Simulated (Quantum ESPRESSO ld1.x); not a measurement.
Results of a calculation; reference values are marked as such.
Task: The mean radii <r> (bohr) of the occupied orbitals of an atom or ion are listed with their occupations. Level of theory: scalar-relativistic Kohn-Sham, LDA (Slater exchange, Perdew-Wang correlation), spin-polarised, spherical densities, point nucleus (ld1.x of Quantum ESPRESSO 7.5).

| orbital | occ. | <r> |
|---|---|---|
| 1s down | 1 | 0.01258 |
| 1s up | 1 | 0.01258 |
| 2s up | 1 | 0.05276 |
| 2s down | 1 | 0.05276 |
| 2p up | 3 | 0.04998 |
| 2p down | 3 | 0.04998 |
| 3s up | 1 | 0.1361 |
| 3s down | 1 | 0.1361 |
| 3p up | 3 | 0.1416 |
| 3p down | 3 | 0.1415 |
| 3d up | 5 | 0.1290 |
| 3d down | 5 | 0.1289 |
| 4s up | 1 | 0.2886 |
| 4s down | 1 | 0.2887 |
| 4p up | 3 | 0.3109 |
| 4p down | 3 | 0.3110 |
| 4d up | 5 | 0.3172 |
| 4d down | 5 | 0.3174 |
| 4f up | 7 | 0.3008 |
| 4f down | 5 | 0.3011 |

Name the element and its charge. Open shells, if any, are filled with parallel spins first.

Result: Z = 97, berkelium, charge +39: Bk39+ in [Kr] 4d10 4f12. The 1s radius gives Z: for a bare nucleus <r> = (2 gamma + 1)/(2Z) with gamma = sqrt(1 - (Z/c)^2), 0.01244 bohr for Z = 97, and screening makes it slightly larger (0.01258 here). The occupations add up to 58, and the charge is Z minus that.

Time and hardware: the run behind this took 1 s on one thread (processor not recorded).
